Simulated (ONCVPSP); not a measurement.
## Logarithmic derivatives: Th (Z = 90), ONCV

- Element: Th
- Generator: ONCVPSP 4.0.1
- Type: optimised norm-conserving Vanderbilt (ONCV)
- Functional: PBE
- Relativity: scalar-relativistic
- Frozen core: [Xe] 4f14 5d10
- Valence charge: 12
- Reference configuration: 6s2 6p6 6d2 7s2
- Partial waves: 6s+7s: rc 2.65 bohr, ncon 4, nbas 9, qcut 5.2 1/bohr, 2 projectors; 6p: rc 2.05 bohr, ncon 5, nbas 8, qcut 3.9 1/bohr, 3 projectors, debl 1.1 Ha; 6d: rc 2.80 bohr, ncon 4, nbas 8, qcut 3.4 1/bohr, 2 projectors, debl 3.7 Ha; f scattering state at 0.35 Ha: rc 2.65 bohr, ncon 4, nbas 7, qcut 4.7 1/bohr, 2 projectors, debl 3.2 Ha
- Local potential: polynomial inside 2.05 bohr (lpopt 2, dvloc0 6 Ha)
- Core correction: polynomial model core, fcfact 0.5

In the f channel the program set the typed energies aside and used -0.140, 3.060 Ha.

The phase is arctan(r·R′/R) of the radial function R(r), unwrapped; energies in Ha, scanned from -3 to 5 Ha. A pole is an energy at which the radial function vanishes at the test radius. The pseudo phase is shifted by a multiple of π to meet the all-electron one at the reference energy, and phase errors are pseudo minus all-electron; the curves can meet again beyond the range given. Levels narrower than the energy grid can be missing from the lists of poles.

Problem. For each channel, where are the poles, and over which energies does the pseudopotential scatter like the atom?

Solution.

| channel | radius (bohr) | reference energy (Ha) | poles, all-electron | poles, pseudo | unbroken range about the reference energy with phases within 0.05 rad | phase error 1 Ha above the reference energy (rad) |
| --- | --- | --- | --- | --- | --- | --- |
| s | 2.69 | -0.16 | -1.58, 2.22 | -1.58, 2.19 | below 3.7 | -0.001 |
| p | 2.08 | -0.86 | 0.46 | 0.46 | the whole range | -0.000 |
| d | 2.83 | -0.11 | 0.60, 4.24 | 0.60, 4.24 | below 1.8 | -0.003 |
| f | 2.69 | -0.14 | -0.01, 2.66 | -0.00, 2.67 | below 0.4 | +0.332 |

Note: ghosts flagged at negative energy: p at -310.2 eV; GHOST(+) flagged for s at 188.9 eV. A true bound ghost makes a file unfit for plane-wave use.

Phases in the f channel:

```csv
E (Ha),all-electron,pseudo
-2.98,1.396,1.396
-2.76,1.388,1.389
-2.54,1.379,1.380
-2.32,1.369,1.370
-2.10,1.357,1.359
-1.88,1.342,1.345
-1.66,1.325,1.328
-1.44,1.302,1.306
-1.22,1.272,1.278
-1.00,1.229,1.237
-0.78,1.159,1.170
-0.56,1.011,1.030
-0.34,0.404,0.445
-0.12,-1.315,-1.314
0.10,-1.699,-1.685
0.32,-1.886,-1.849
0.54,-2.103,-2.018
0.76,-2.518,-2.298
0.98,-3.349,-2.913
1.20,-4.026,-3.762
1.42,-4.320,-4.211
1.64,-4.465,-4.412
1.86,-4.551,-4.523
2.08,-4.610,-4.594
2.30,-4.654,-4.646
2.52,-4.691,-4.687
2.74,-4.724,-4.723
2.96,-4.756,-4.756
3.18,-4.790,-4.790
3.40,-4.830,-4.827
3.62,-4.882,-4.871
3.84,-4.960,-4.928
4.06,-5.102,-5.009
4.28,-5.453,-5.141
4.50,-6.453,-5.394
4.72,-7.245,-5.947
4.94,-7.505,-6.741
```

Time and hardware: the ONCVPSP run behind this needed 6.7 s of wall time on one thread (processor not recorded). Command: `oncvpsp.x < Th.dat > Th.out`.
